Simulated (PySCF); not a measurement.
Parents of the type formyl-X, proton added and the species left after one step. Gas-phase values, no solvent. One relaxed conformer stands for each flexible species; it need not be the lowest. The site is fixed along the series; a substituent can offer a better one. Strings in code marks are SMILES.

These are TPSSh-D3(BJ)/def2-TZVP in PySCF 2.14.0 values and carry that method's errors. All candidates: charge +1, multiplicity 1. Excitations are Tamm–Dancoff values on a coarser integration grid. The basis has no diffuse functions, so Rydberg states are missing or too high.

The T1 excitation (TDA) is 4.57 eV and the HOMO is -15.77 eV. The S1 excitation (TDA) is 5.51 eV.

Name which member has these values.
(A) `[H]/[O+]=C\OC` (C–O–C–O torsion 0°)
(B) `[H]/[O+]=C\CC` (C–C–C–O torsion 110°)
(C) `[H]/[O+]=C\B`
(D) `[H]/[O+]=[CH]\[AlH2]`

C, `[H]/[O+]=C\B`. The others give `[H]/[O+]=C\CC` (C–C–C–O torsion 110°): 5.05 eV, -14.98 eV, 5.55 eV; `[H]/[O+]=C\OC` (C–O–C–O torsion 0°): 5.98 eV, -15.68 eV, 7.20 eV; `[H]/[O+]=[CH]\[AlH2]`: 2.70 eV, -13.69 eV, 3.47 eV
